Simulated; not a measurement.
Reaction: CH4Si (methylidenesilane, SMILES C=[SiH2]) → CH3Si (SMILES [CH]=[SiH2], doublet) + H (doublet) (the C-H bond breaks)
Each species at its own B3LYP-D3(BJ)/def2-TZVP minimum.

Total energies in hartree. Open shells are spin-unrestricted; no spin-orbit coupling. Cores are frozen in correlated methods. No relativity. For partners of very few electrons the exact lower level stands in for a higher one. The restricted determinant of CH4Si (C=[SiH2], singlet) is unstable towards broken spin symmetry in at least one set run. The UHF reference of CH3Si ([CH]=[SiH2], doublet) is spin-contaminated (<S^2> up to 0.40 over the pure value in the sets run).

| species | HF/cc-pV(T+d)Z | CCSD(T)/cc-pV(T+d)Z | HF/cc-pV(Q+d)Z | CCSD(T)/cc-pV(Q+d)Z | CCSDT(Q)/cc-pV(T+d)Z |
|---|---|---|---|---|---|
| 1: CH4Si (SMILES C=[SiH2]) | -329.08975 | -329.42985 | -329.09617 | -329.45243 | -329.43169 |
| 2: CH3Si (SMILES [SiH2]=[CH], doublet) | -328.45500 | -328.74784 | -328.46117 | -328.76914 | -328.75101 |
| 3: H (doublet) | -0.49981 | -0.49981 | -0.49995 | -0.49995 | -0.49981 |

Work out the bond dissociation energy (electronic) in kJ/mol: take Hartree-Fock from cc-pV(Q+d)Z, extrapolate the CCSD(T) correlation energy as X^-3 (X = 3, 4), and add CCSDT(Q) - CCSD(T) in cc-pV(T+d)Z. 1 hartree = 2625.5 kJ/mol.


Species 1: correlation (64·(-0.35626) - 27·(-0.34010))/37 = -0.36805; step -0.00184; E1 = -329.09617 + (-0.36805) + (-0.00184) = -329.46606
Species 2: correlation (64·(-0.30797) - 27·(-0.29284))/37 = -0.31901; step -0.00317; E2 = -328.46117 + (-0.31901) + (-0.00317) = -328.78335
Species 3: correlation (64·(0.00000) - 27·(0.00000))/37 = 0.00000; step +0.00000; E3 = -0.49995 + (0.00000) + (+0.00000) = -0.49995
-1·E1 +1·E2 +1·E3 = 0.18276 hartree = 479.8 kJ/mol.
